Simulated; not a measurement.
Input (PBE/def2-TZVPD):

Input:
```yaml
crystal:
  periodic: [false, false, false]
  atoms:
    - {symbol: Nb, position_ang: [0.11049994, -0.10451689, -0.22926651]}
    - {symbol: O, position_ang: [-1.43258681, -0.80977544, 0.22093357]}
    - {symbol: O, position_ang: [-0.52120919, 1.50638418, -0.41412840]}
    - {symbol: F, position_ang: [1.23331892, -0.14307527, 1.21616508]}
basis:
  gaussian:
    orbitals: def2-TZVPD
hamiltonian:
  xc: {name: PBE}
total_charge: 1
magnetization: {spin_polarized: true, initial_magnetization: 1}
output: {forces: true}
```

Output:

```
Functional definition: PBE
integrals: 0.07 GiB planned
883 factors; their error is unknown
mean field: 0.65 GiB planned
mean field evaluation 1: about -8322.5574 eV, gradient 9.6e1 eV
mean field evaluation 2: about -7855.3989 eV, gradient 3.1e2 eV
mean field evaluation 4: about -8322.5473 eV, gradient 9.4e1 eV
mean field evaluation 8: about -8352.3340 eV, gradient 3.6e0 eV
mean field evaluation 16: about -8352.3786 eV, gradient 1.3e-3 eV
mean field evaluation 32: about -8351.8257 eV, gradient 4.7e0 eV
mean field -8352.37862599 eV, -306.9442530594 hartree, gradient 9.7e-6 eV, S^2 0.769484; 3 other end points of the search recorded, 0 dependent functions left out
the calculation of the forces begins
reference -8352.37868618 eV, -306.9442552717 hartree; 19, 18 occupied and 141, 142 virtual orbitals, 883 factors
Total energy: -8352.37868618 eV, -306.9442552717 hartree
Atom 0 at     0.110500    -0.104517    -0.229267 Å, force     0.288224    -0.376285    -0.339122 eV/Å
Atom 1 at    -1.432587    -0.809775     0.220934 Å, force    -0.259357    -0.106168     0.103662 eV/Å
Atom 2 at    -0.521209     1.506384    -0.414128 Å, force    -0.184816     0.470983    -0.021885 eV/Å
Atom 3 at     1.233319    -0.143075     1.216165 Å, force     0.155950     0.011470     0.257345 eV/Å
Dipole moment:     0.392465    -0.380912    -0.812825 e Å
```

The spin state was set by rule; other spins were not relaxed.
